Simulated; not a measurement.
The numbers below are computed, except where a source is named.
All-electron atom: Mg4+ in [He] 2s2 2p4. Level of theory: Dirac Kohn-Sham, SOGGA, spin-unpolarised, spherical densities, finite nucleus; open shells fill j = l - 1/2 first; Fermi nuclear charge, rms radius 3.057 fm (a radial shooting solver on a logarithmic mesh with Libxc functionals).

Radial electron density D(r) = 4 pi r^2 rho(r):

```
   r/bohr * D(r) (the largest magnitude, 13.3, reaches the edge; | marks zero)
 0.006853 | *
  0.00837 |  *
  0.01022 |    *
  0.01249 |      *
  0.01525 |        *
  0.01863 |            *
  0.02275 |                *
  0.02779 |                      *
  0.03394 |                            *
  0.04146 |                                    *
  0.05063 |                                           *
  0.06185 |                                                 *
  0.07554 |                                                     *
  0.09226 |                                                      *
   0.1127 |                                                   *
   0.1376 |                                            *
   0.1681 |                                    *
   0.2053 |                             *
   0.2508 |                           *
   0.3039 |                             *
   0.3712 |                                  *
   0.4533 |                                      *
   0.5537 |                                    *
   0.6763 |                             *
    0.826 |                   *
    1.009 |          *
    1.232 |   *
    1.505 |*
    1.838 *
    2.245 *
```

D(r) has 2 maxima, at r = 0.0865, 0.479 bohr, and minima at 0.249 bohr, inside which lie 2.22 electrons.

The calculation behind this took 0.05 s of wall time on one thread (processor not recorded).
